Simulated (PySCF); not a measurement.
**Ionisation energy of Pu⁶⁴⁺ by level of theory**

Pu⁶⁴⁺ [Ar] 3d10 4s2 → Pu⁶⁵⁺ [Ar] 3d10 4s1 [4s1/2^1, M_J = 1/2], as a difference of total energies. Computed with PySCF 2.14 in an uncontracted even-tempered set (15 s from 12 bohr⁻², ratio 2.8; 13 p from 16 bohr⁻², ratio 2.8; 8 d from 28 bohr⁻², ratio 2.8; 4 f from 61 bohr⁻², ratio 3), with the two-component X2C-1e Hamiltonian. Correlated levels: [Ne] frozen; the 70 highest virtual spinors dropped. "Screened" scales the spin-orbit matrix elements by Boettger's factors to mimic the two-electron term; Breit and QED terms are absent.

| method | ionisation energy (eV) |
| --- | --- |
| GHF (spin-free) | 4779.7 |
| GMP2 (spin-free) | 4782.4 |
| GHF (screened spin-orbit) | 4778.1 |
| GMP2 (screened spin-orbit) | 4781.2 |

Q: How much does correlation contribute at GMP2 (screened spin-orbit)?

A: 4781.2 − (4778.1) = 3.1 eV, measured against GHF (screened spin-orbit).

Breit and QED terms and the two-electron picture change are absent.

For comparison: 4807 ± 24 eV (theoretical estimate listed by NIST; NIST Atomic Spectra Database, ionization energies).
